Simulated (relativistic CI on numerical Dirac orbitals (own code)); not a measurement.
# Judd-Ofelt analysis for No⁴⁺

Computed by Dirac-Coulomb-Breit CI, orbitals from a KLI potential per configuration, a model potential for QED, valence Slater integrals scaled by 0.85 (own radial code, finite nucleus).

Configuration 5f¹² alone, in intermediate coupling. Take Ω₂ = 3.26, Ω₄ = 4.88, Ω₆ = 1.55 (10⁻²⁰ cm²) and refractive index n = 1.77 as given. A_ED = 64π⁴e²ν³ n(n² + 2)²/[27h(2J + 1)] Σ Ω_λ |U^λ|², in Gaussian units with ν in cm⁻¹, and A_MD is n³ times the free-ion magnetic-dipole rate; a dash marks a rate that is forbidden or under 2 % of the level's free-ion decay.

Emitting level ³P2 at 33871 cm⁻¹ (radiative decay alone: multiphonon quenching in a host is left out, and the level can lie too high or too low):

| To | ν (cm⁻¹) | U² squared | U⁴ squared | U⁶ squared | Free-ion A(M1) (s⁻¹) |
| --- | --- | --- | --- | --- | --- |
| ³H6 | 33871 | 0.0000 | 0.4259 | 0.2415 | - |
| ³F4 | 30005 | 0.3266 | 0.1710 | 0.0001 | - |
| ¹D2 | 18489 | 0.0362 | 0.0557 | 0.0000 | 77.6 |
| ³H5 | 16414 | 0.0000 | 0.0010 | 0.0724 | - |
| ³F4 | 12240 | 0.4095 | 0.0082 | 0.2149 | - |
| ³F3 | 11181 | 0.2483 | 0.0796 | 0.0000 | 21.4 |

Question: Give the rates, branching ratios and the radiative lifetime.

Answer: The rates are:

```
 To  λ (nm)  A_ED (s⁻¹)  A_MD (s⁻¹)  β (%)
³H6     295       71500           0   61.4
³F4     333       38500           0   33.1
¹D2     541        1850         431    2.0
³H5     609         388           0    0.3
³F4     817        2350           0    2.0
³F3     894        1260         118    1.2
```

τ_rad = 8.60e-06 s. Computed level positions enter as ν³, so measured ones would change the rates. For the strongest line (295 nm) and an assumed effective width Δλ = 2.6 nm (300 cm⁻¹), the Füchtbauer-Ladenburg formula σ = λ⁴A/(8πcn²Δλ) gives a peak emission cross-section of 8.8 × 10⁻²⁰ cm². The line to ³F4 has a large U² element and is therefore hypersensitive to the surroundings through Ω₂.

Timing: the run behind this took 0.27 s of wall time on one thread (processor not recorded).
